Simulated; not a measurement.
`O[SiH2]CC[SiH3]` → `CC[SiH3]` + `O[SiH]` at 400 K and 1 bar (silylene formation by 1,1-elimination).

Program: an electronic-structure code. Geometries: PBE0-D4/def2-TZVP. ΔE: electronic, gas phase. CBS: MP2 limit from def2 TZ/QZ plus the TZ coupled-cluster correction, frozen cores. This one scheme is used for every species. Each species was taken in one conformer, which may not be the lowest.

```tsv
species	CCSD(T)/CBS energy (Eh)	H − E (kJ/mol)	S (J/(mol·K))
`O[SiH2]CC[SiH3]`	-735.50229	333.7	420.3
`CC[SiH3]`	-369.99568	262.4	326.4
`O[SiH]`	-365.43832	70.5	255.7
```

H − E and S are ideal-gas, rigid-rotor, harmonic terms from PBE0-D4/def2-TZVP, for one conformer and one mirror image of each species. 1 Eh = 2625.50 kJ/mol, R = 8.31446 J/(mol·K).

Task: By hand: ΔE, ΔH, ΔS and ΔG.

Result: ΔE = (-369.99568) + (-365.43832) − (-735.50229) = 0.06829 Eh = 179.3 kJ/mol. Δ(H − E) = 262.4 + 70.5 − 333.7 = -0.8, so ΔH = 178.5 kJ/mol. ΔS = 326.4 + 255.7 − 420.3 = 161.8 J/(mol·K). ΔG = 178.5 − 400 × (161.8)/1000 = 113.8 kJ/mol.

Task: By hand: the equilibrium constant, and the temperature at which ΔG would vanish if ΔH and ΔS stayed fixed.

Result: log₁₀ K = −ΔG/(RT ln 10) = -14.9. ΔG = 0 at ΔH/ΔS = 1103 K.

The number of gas molecules changes by +1, which sets the sign of ΔS. A doubt of 5 kJ/mol in ΔE shifts log₁₀ K by 0.7 here. Other conformers and mirror images would add mixing entropy, several J/(mol·K) or more a flexible species. These are equilibria of isolated gas molecules and say nothing of rates. Largest T1 diagnostic: 0.016 (customary marks: 0.02 for closed shells, 0.045 for open ones).

Wall times of runs on species here (4 to 15 atoms): PBE0-D4/def2-TZVP relaxation (3 runs), 2.1 to 26 s each on 2 to 4 threads, plus one NVIDIA H100 GPU for one of the runs; PBE0-D4/def2-TZVP vibrational analysis (3 runs), 6 s to 2.1 min each on 2 to 4 threads, plus one NVIDIA H100 GPU for one of the runs. They ran on AMD EPYC 7R13 or Arm Neoverse V2 (where recorded). Some hosts and some GPUs were shared with other jobs. The program was a development build.
